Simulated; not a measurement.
Species: C$_{3}$H$_{5}$FO$_{2}$, net charge 0, singlet state. 
Structure (B3LYP-D3(BJ)/def2-TZVP minimum search):
SMILES: O=C([C@H](C)F)O
```xyz
11

C     -1.3902    -0.6484     1.0057
C     -0.6170     0.4273     0.2648
F     -1.2563     0.7190    -0.9326
C      0.8218    -0.0055     0.0310
O      1.6172    -0.0944     0.9295
O      1.0969    -0.3001    -1.2475
H     -1.4427    -1.5569     0.4048
H     -0.8979    -0.8733     1.9511
H     -2.4021    -0.2972     1.2039
H     -0.5772     1.3496     0.8488
H      2.0267    -0.5779    -1.2792
```

Basis-set convergence of Hartree-Fock and MP2 correlation energies (hartree) with the program. Cores are frozen in the correlated levels unless marked. No spin-orbit coupling. No relativistic terms.

| basis | functions | E(HF) | E(corr, MP2) |
|---|---|---|---|
| cc-pVDZ | 109 | -365.72104 | -0.95724 |
| cc-pVTZ | 250 | [?] | [?] |

Question: Fill in the missing entries.

Answer: 
- cc-pVTZ, E(HF): -365.83529
- cc-pVTZ, E(corr, MP2): -1.21372
